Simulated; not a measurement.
`F[Si]([SiH3])([SiH3])Cl` + `[OH][Hf]([F])([F])[F]` → `O[Si]([SiH3])([SiH3])Cl` + `[F][Hf]([F])([F])[F]` at 500 K and 1 bar (redistribution).

Program: an electronic-structure code. Geometries: PBE0-D4/def2-TZVP. ΔE: electronic, gas phase. CBS: MP2 limit from def2 TZ/QZ plus the TZ coupled-cluster correction, frozen cores. Elements past krypton have def2 core potentials. For Hf outer-core shells are correlated without core-valence functions, which leaves a few kJ/mol of doubt a bond. One conformer a species, not always the lowest.

| species | CCSD(T)/CBS energy (Eh) | H − E (kJ/mol) | S (J/(mol·K)) |
| --- | --- | --- | --- |
| `F[Si]([SiH3])([SiH3])Cl` | -1430.51902 | 204.2 | 490.8 |
| `[OH][Hf]([F])([F])[F]` | -423.37435 | 91.9 | 412.2 |
| `O[Si]([SiH3])([SiH3])Cl` | -1406.48895 | 237.8 | 504.0 |
| `[F][Hf]([F])([F])[F]` | -447.40567 | 59.2 | 377.0 |

H − E and S are ideal-gas, rigid-rotor, harmonic terms from PBE0-D4/def2-TZVP, for one conformer and one mirror image of each species. 1 Eh = 2625.50 kJ/mol, R = 8.31446 J/(mol·K).

Question: By hand: ΔE, ΔH, ΔS and ΔG.

Answer: ΔE = (-1406.48895) + (-447.40567) − (-1430.51902) − (-423.37435) = -0.00125 Eh = -3.3 kJ/mol. Δ(H − E) = 237.8 + 59.2 − 204.2 − 91.9 = 0.9, so ΔH = -2.4 kJ/mol. ΔS = 504.0 + 377.0 − 490.8 − 412.2 = -22.0 J/(mol·K). ΔG = -2.4 − 500 × (-22.0)/1000 = 8.6 kJ/mol.

Question: By hand: the equilibrium constant, and the temperature at which ΔG would vanish if ΔH and ΔS stayed fixed.

Answer: log₁₀ K = −ΔG/(RT ln 10) = -0.9. ΔG = 0 at ΔH/ΔS = 109 K, though so small a ΔH makes that figure unsure.

TΔS isn't small against ΔH here. A doubt of 5 kJ/mol in ΔE shifts log₁₀ K by 0.5 here. Other conformers and mirror images would add mixing entropy, several J/(mol·K) or more a flexible species. These are equilibria of isolated gas molecules and say nothing of rates. Largest T1 diagnostic: 0.016 (customary marks: 0.02 for closed shells, 0.045 for open ones).

Wall-clock times of runs on species here (5 to 12 atoms): PBE0-D4/def2-TZVP relaxation (4 runs), 6 to 33 s each on 2 to 4 threads, plus one NVIDIA H100 GPU for one of the runs; PBE0-D4/def2-TZVP vibrational analysis (4 runs), 38 s to 3.5 min each on 2 to 4 threads, plus one NVIDIA H100 GPU for one of the runs. They ran on various AMD EPYC, Arm Neoverse and Intel Xeon processors (where recorded). Some hosts and some GPUs were shared with other jobs. The program was a development build.
